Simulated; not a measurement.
At2+, configuration [Hg] 6p3. All-electron calculation, scalar-relativistic Kohn-Sham, revPBE, spin-polarised, spherical densities, finite nucleus; open shells are filled with parallel spins first (spin-orbit coupling, left out, can overturn this in heavy ions); Fermi nuclear charge, rms radius 5.5391 fm. Program: a radial shooting solver on a logarithmic mesh with Libxc functionals.

Unscreened Slater integrals over Kohn-Sham orbitals (hartree). They are taken over the spin-up orbitals.

| integral | value |
|---|---|
| F0(6p,6p) | 0.38469 |
| F2(6p,6p) | 0.21179 |
| F0(6p,6s) | 0.42071 |
| G1(6p,6s) | 0.26429 |
| F0(6p,5d) | 0.46962 |
| F2(6p,5d) | 0.15280 |
| G1(6p,5d) | 0.054137 |
| G3(6p,5d) | 0.048015 |
| F0(6p,5p) | 0.48186 |
| F2(6p,5p) | 0.12153 |
| G0(6p,5p) | 0.020726 |
| G2(6p,5p) | 0.028266 |
| F0(6s,6s) | 0.47510 |
| F0(6s,5d) | 0.56047 |
| G2(6s,5d) | 0.10964 |
| F0(6s,5p) | 0.58113 |
| G1(6s,5p) | 0.046606 |
| F0(5d,5d) | 0.80338 |
| F2(5d,5d) | 0.42305 |
| F4(5d,5d) | 0.28463 |
| F0(5d,5p) | 0.88515 |
| F2(5d,5p) | 0.45410 |
| G1(5d,5p) | 0.55857 |
| G3(5d,5p) | 0.34952 |
| F0(5p,5p) | 1.0037 |
| F2(5p,5p) | 0.54219 |

Derived for the open shells (J is the average intra-shell exchange parameter used in DFT+U). 6p: J = F2/5 = 0.04236 hartree.

The run behind this took 0.28 s on one thread of Arm Neoverse V2. The host was shared with other jobs, which can slow a run.
